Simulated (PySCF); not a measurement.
AlCl (SMILES [Al][Cl]), singlet, geometry from GFN2-xTB (such geometries of metal compounds can be far from the true shape). Base run: MP2/pcseg-1 in PySCF.

The PySCF input:
```python
from pyscf import gto, scf, mp

mol = gto.M(
    atom='''
Al   -0.000000   -0.000000   -1.154140
Cl    0.000000    0.000000    0.882577
''',
    basis='pcseg-1',
    charge=0,
    spin=0,
    verbose=3,
)

mf = scf.RHF(mol)
mf.kernel()

pt = mp.MP2(mf)
pt.kernel()
print('E(MP2) = %.10f' % pt.e_tot)
mf.analyze()
```

Each row names what was changed in the base input (with any setting that the change needs).

| change | ΔE vs base (kcal/mol) | SCF-reference <S^2> | SCF cycles | SCF-reference dipole (D) |
|---|---|---|---|---|
| base | 0.000 | 0.000 | 8 | 1.03 |
| charge = 1; multiplicity = 4 | 340.7 | 3.757 | 19 | - |
| charge = -1; multiplicity = 2 | 13.50 | 0.761 | 10 | - |
| charge = 0; multiplicity = 3 | 62.29 | 2.002 | 11 | 2.36 |
| reference = unrestricted | 0.000 | 0.000 | 9 | 1.03 |
| charge = 2; multiplicity = 1 | 594.7 | 0.000 | 9 | - |
| charge = 0; multiplicity = 5 | 203.1 | 6.007 | 10 | 4.13 |
| charge = 1; multiplicity = 2 | 201.8 | 0.755 | 11 | - |

Open shells are given as the SCF converged; they aren't shown to be the lowest states, and a large step between rows can be another state.

All states are at the same geometry, so the differences are vertical. Another spin state of an ion may lie lower. Anions depend strongly on diffuse functions, and one that lies above the neutral species isn't bound at this level. A row whose <S^2> is well above S(S+1) is a mixture of spin states.
